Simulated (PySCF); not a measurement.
## CH5ClF2GeSi

CH5ClF2GeSi is a small molecule, neutral, singlet. The structure, one conformer, was relaxed in the gas phase by PBE0-D3(BJ)/def2-SVP. No frequency run checks that it is a minimum.

SMILES: [F][Ge]([F])([Cl])[CH2][SiH3]

Coordinates in Å:
```
Ge1     1.470   -0.519    0.048
C2      0.073    0.774   -0.137
Si3    -1.682    0.077    0.038
F4      1.298   -1.794   -1.099
F5      1.393   -1.309    1.578
Cl6     3.445    0.248   -0.163
H7      0.198    1.243   -1.127
H8      0.251    1.550    0.625
H9     -1.839   -0.545    1.384
H10    -1.920   -0.948   -1.018
H11    -2.654    1.198   -0.117
```

Shieldings: GIAO PBE0/pcSseg-1. Shifts are against computed references at the same level: C TMS (σ 184.4 ppm), H TMS (σ 31.27 ppm), Si TMS (σ 352.0 ppm). Core levels by delta-SCF with SCAN, pcX-2 on the ionised atom and pcseg-1 elsewhere, spin-free X2C (2p3/2 is the spin-free 2p value less a third of a first-order spin-orbit splitting); from the vacuum level, for chosen atoms.

Question: Give the NMR and core-level values of the distinct atoms.

Answer: 
```
     atoms          bonded to  σ (ppm)  δ (ppm)  core level (eV)
       Ge1   1 C + 1 Cl + 2 F   1259.6        -                -
        C2  1 Ge + 1 Si + 2 H    183.9      0.5        1s 291.27
       Si3          1 C + 3 H    421.5    -69.5     2p3/2 107.40
     F4 F5               1 Ge    305.1        -        1s 691.97
       Cl6               1 Ge    854.7        -     2p3/2 206.29
     H7 H8                1 C    30.53     0.74                -
H9 H10 H11               1 Si    27.07     4.20                -
```

Values are those of this one static structure, with the three H of a rotating XH3 group averaged; atoms that internal rotation interchanges would show their mean in an NMR spectrum.

Question: By CAM-B3LYP/def2-SVPD (TDDFT singlets, Tamm-Dancoff triplets, ionisation by delta-SCF), where does absorption start, and what does vertical ionisation take?

Answer: The lowest singlet lies at 7.45 eV (f 0.118), the strongest of the first 6 at 8.87 eV (f 0.260), the lowest triplet at 6.82 eV; vertical ionisation takes 11.69 eV.

Shieldings and excitations lack spin-orbit coupling, which matters at and next to atoms heavier than Zn.

The 3 runs behind this took 2.9 min in all, one thread each of Intel Xeon 6975P-C on a shared host, launched as `OMP_NUM_THREADS=1 python cluster_run.py task.json out`.
